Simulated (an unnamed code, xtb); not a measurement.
Bond length: GFN2-xTB against B3LYP (VWN5)-D3(BJ) for 6 species with C–H bonds (Å; each level at its own relaxed geometries; xtb for GFN2-xTB; the unnamed code for the rest; where no basis is named, def2-TZVP; DFT functionals carry a dispersion term only where D3 is named).

| species | quantity | GFN2-xTB | B3LYP (VWN5)-D3(BJ) | GFN2-xTB − B3LYP (VWN5)-D3(BJ) |
|---|---|---|---|---|
| C3H2S3 (SMILES S=c1sccs1), singlet | mean C–H bond | 1.074 | 1.080 | -0.006 |
| CH6Cl2Si2 (SMILES C[Si]([SiH3])(Cl)Cl), singlet | mean C–H bond | 1.087 | 1.092 | -0.005 |
| disilylmethane (SMILES [SiH3]C[SiH3]), singlet | mean C–H bond | 1.091 | 1.095 | -0.004 |
| C3H6O (SMILES C=COC), singlet | mean C–H bond | 1.085 | 1.087 | -0.002 |
| C4H8Cl2 (SMILES CC(CCl)CCl), singlet | mean C–H bond | 1.089 | 1.090 | 0.000 |
| C2H8Ga2 (SMILES [CH3][GaH][CH2][GaH2]), singlet | mean C–H bond | 1.097 | 1.092 | +0.005 |

Over these rows GFN2-xTB lies above B3LYP (VWN5)-D3(BJ) in 1 and below it in 4. Mean signed difference -0.002 Å (median -0.003), mean absolute 0.004 Å. Range: -0.006 (C3H2S3 (SMILES S=c1sccs1), singlet) to +0.005 (C2H8Ga2 (SMILES [CH3][GaH][CH2][GaH2]), singlet); nearest: C4H8Cl2 (SMILES CC(CCl)CCl), singlet.

B3LYP (VWN5)-D3(BJ) is itself an approximate functional, so these are differences between two approximations. How the rows were picked: each rests on the lowest structure that B3LYP (VWN5)-D3(BJ) found for a species, here main-group singlets alone whose bonds of this kind lie within 0.06 Å of each other, and only if it has the bonds drawn (isomer and cluster sets apart). 8 such values of this class stand on points that pass the checks (modes over 15 cm⁻¹, clear bonding, no singlet with degenerate open orbitals and, where defined, T1 under 0.022 for singlets or 0.03 for open shells and <S²> within 0.1 of the pure value); species with a large T1 in CCSD(T) are not taken. For 6 of them GFN2-xTB reaches like points (same bonds, angles within 12°, torsions within 30°, angle sums at three-coordinate atoms within 8°) that pass too; the other 2 are left out, so the spread may be understated. All of them are shown. Differences are taken before rounding.
